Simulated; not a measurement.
Isoelectronic series with 49 electrons, each ion in its NIST ground configuration. Method: Dirac Kohn-Sham, PBE, spin-unpolarised, spherical densities, point nucleus; open shells fill j = l - 1/2 first; computed with a radial shooting solver on a logarithmic mesh with Libxc functionals. Total energies (hartree) and mean radii <r> (bohr) (* marks an orbital that is empty in some or all of the ions):

ion,configuration,E (hartree),4f7/2*,4f5/2,4d5/2
Ac40+,[Kr] 4d10 4f3,-24841.9248,0.3216,0.3181,0.3449
U43+,[Kr] 4d10 4f3,-26945.9279,0.3044,0.3009,0.3280
Am46+,[Kr] 4d10 4f3,-29167.5193,0.2891,0.2855,0.3127
Cf49+,[Kr] 4d10 4f3,-31514.1536,0.2753,0.2716,0.2988
Md52+,[Kr] 4d10 4f3,-33994.6917,0.2628,0.2590,0.2860

Cost: 5 timed runs behind this took 0.12 to 0.13 s of wall time each (median 0.12 s), on one thread (processor not recorded).
